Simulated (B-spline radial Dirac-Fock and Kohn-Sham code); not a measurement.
## How the levels of nobelium move as electrons are removed

These are calculated numbers from a B-spline atomic structure program; the model is Dirac-Fock (average of configuration) total-energy differences with a finite nucleus, the Breit interaction including its frequency dependence, and self-energy and vacuum-polarisation corrections. Each ion is free and in its tabulated ground configuration. Electron correlation is not included.

Reference: No³³⁺, [Xe] 4f14 5d1, with 3p1/2 8281.2 eV, 4d3/2 2145.5 eV, 4d5/2 2069.2 eV, 4f5/2 1645.2 eV, 5s 1414.2 eV, Kα1 (K-L3) 127349.9 eV, Kβ1 (K-M3) 143507.1 eV, Lα1 (L3-M5) 17121.6 eV. Shifts from it, in eV (a dash: the subshell is empty, belongs to an open shell averaged over j, or its hole state is left out as unreliable):

```csv
ion,configuration,3p1/2,4d3/2,4d5/2,4f5/2,5s,Kα1,Kβ1,Lα1
No³⁴⁺,[Xe] 4f14,?,?,?,?,?,?,?,?
No³⁵⁺,[Kr] 4d10 4f14 5s2 5p5,+102.4,+94.4,+94.0,+95.1,+78.4,+4.03,+9.92,+5.09
No³⁶⁺,[Kr] 4d10 4f14 5s2 5p4,+155.7,+143.6,+143.0,+144.7,+117.6,+7.96,+17.24,+7.87
No³⁷⁺,[Kr] 4d10 4f14 5s2 5p3,+208.9,+193.3,+192.5,+194.7,+157.1,+11.93,+24.70,+10.82
No³⁸⁺,[Kr] 4d10 4f14 5s2 5p2,+263.9,+243.4,+242.3,+245.1,+196.8,+16.02,+32.39,+13.83
No³⁹⁺,[Kr] 4d10 4f14 5s2 5p1,+318.9,+293.9,+292.6,+296.1,+236.9,+20.23,+40.29,+16.93
No⁴⁰⁺,[Kr] 4d10 4f14 5s2,+374.4,+344.9,+343.4,+347.4,+277.2,+24.55,+48.41,+20.12
```

Problem. Give the missing shifts for No³⁴⁺.

Solution. 3p1/2 +49.7, 4d3/2 +45.6, 4d5/2 +45.4, 4f5/2 +46.0, 5s +39.6, Kα1 +0.29, Kβ1 +2.89, Lα1 +2.31 (eV).

Over this range M2 (3p1/2) moves by +374.4 eV and Kα1 by +24.6 eV: a line is a difference of two levels that shift in the same direction.
